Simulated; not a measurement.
Values are calculated unless marked as measured or tabulated.
Am III, configuration [Xe] 4f14 5d10 5f7 6p6 6f2 (not the ground configuration).

Level of theory: scalar-relativistic Kohn-Sham, LDA (Slater exchange, Perdew-Wang correlation), spin-polarised, spherical densities, point nucleus; open shells are filled with parallel spins first (spin-orbit coupling, left out, can overturn this in heavy ions) (a radial shooting solver on a logarithmic mesh with Libxc functionals).

Energy parts (eV):
| part | energy |
|---|---|
| total | -826415.04 |
| kinetic | 987334.89 |
| electron-nucleus | -2104149.56 |
| Hartree | 303593.09 |
| exchange-correlation | -13193.45 |

Orbitals (lengths in bohr, moments of r in powers of bohr; <r^-3> diverges for s and p1/2; r(max) is where P^2 peaks; r(90%) holds 90 % of the orbital's charge):
orbital  occ.  eigenvalue (eV)  r(90%)    r(max)  <r^-3>
1s up       1        -125600.0  0.0242  0.007647       -
1s down     1        -125600.0  0.0242  0.007647       -
2s up       1        -23800.18  0.0854   0.04591       -
2s down     1        -23800.14  0.0854   0.04591       -
2p up       3        -19534.08  0.0840   0.03963   54530
2p down     3        -19534.05  0.0840   0.03963   54530
3s up       1        -6092.161   0.207    0.1303       -
3s down     1        -6091.366   0.207    0.1302       -
3p up       3        -4918.257   0.218    0.1339   13390
3p down     3        -4917.431   0.218    0.1339   13390
3d up       5        -3953.903   0.206    0.1096    1444
3d down     5        -3953.236   0.206    0.1096    1444
4s up       1        -1601.888   0.435    0.2895       -
4s down     1        -1601.296   0.435    0.2895       -
4p up       3        -1219.193   0.475    0.3112    3584
4p down     3        -1218.646   0.475    0.3113    3584
4d up       5        -853.0836   0.503    0.3139   354.3
4d down     5        -852.4832   0.503    0.3140   354.3
4f up       7        -471.1026   0.515    0.2705   80.30
4f down     7        -470.2604   0.515    0.2706   80.32
5s up       1        -384.1975   0.883    0.5962       -
5s down     1        -381.5498   0.881    0.5953       -
5p up       3        -263.9238    1.01    0.6650   881.7
5p down     3        -260.5794    1.00    0.6635   890.5
5d up       5        -142.6210    1.20    0.7482   71.79
5d down     5        -138.6433    1.19    0.7454   72.68
5f up       7         -32.8220    1.89    0.9486   8.208
5f down     0         -28.7698    1.95    0.9464   8.036
6p up       3         -50.9729    2.34     1.487   156.8
6p down     3         -47.9304    2.38     1.502   148.4
6f up       2          -7.6761    7.07     4.315  0.3876
6f down     0          -6.4700    7.70     4.524  0.3637

The highest occupied level is 6f up at -7.676 eV. The configuration is held as typed, so some empty levels lie below it. Spin moment in Bohr magnetons: 9.

Run time: the run behind this took 0.46 s of wall time on one thread (processor not recorded).
